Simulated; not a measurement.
The same group exchange along the group B, Al, Ga, In.

Program: an electronic-structure code. Geometries: PBE0-D4/def2-TZVP. ΔE: electronic, gas phase. CCSD(T)/CBS is the MP2 limit (def2-TZVPP, def2-QZVPP) plus CCSD(T) − MP2 in def2-TZVPP, frozen cores. This one scheme is used for every species. DFT in def2-TZVPP. Elements past krypton have def2 core potentials. For Ga, In outer-core shells are correlated without core-valence functions, which leaves a few kJ/mol of doubt a bond. Scalar relativity is left out up to krypton. Each species was taken in one conformer, which may not be the lowest.

| reaction | ωB97M-V (eV) | CCSD(T)/CBS(def2) (eV) |
| --- | --- | --- |
| `O=C=NB(Cl)Cl` + `C#N` → `N#CB(Cl)Cl` + `N=C=O` | 0.67 | 0.67 |
| `O=C=[N][Al]([Cl])[Cl]` + `C#N` → `N#[C][Al]([Cl])[Cl]` + `N=C=O` | 0.81 | 0.82 |
| `O=C=[N][Ga]([Cl])[Cl]` + `C#N` → `N#[C][Ga]([Cl])[Cl]` + `N=C=O` | 0.41 | 0.45 |
| `O=C=[N][In]([Cl])[Cl]` + `C#N` → `N#[C][In]([Cl])[Cl]` + `N=C=O` | 0.25 | 0.33 |

Largest T1 diagnostic: 0.018, for `N=C=O`.

Wall times of runs on species here: PBE0-D4/def2-TZVP vibrational analysis (10 runs), 3.6 s to 2.3 min each. They ran on 2 to 4 threads of AMD EPYC 7R13 or Arm Neoverse V2 (where recorded). Some shared hosts; development build.
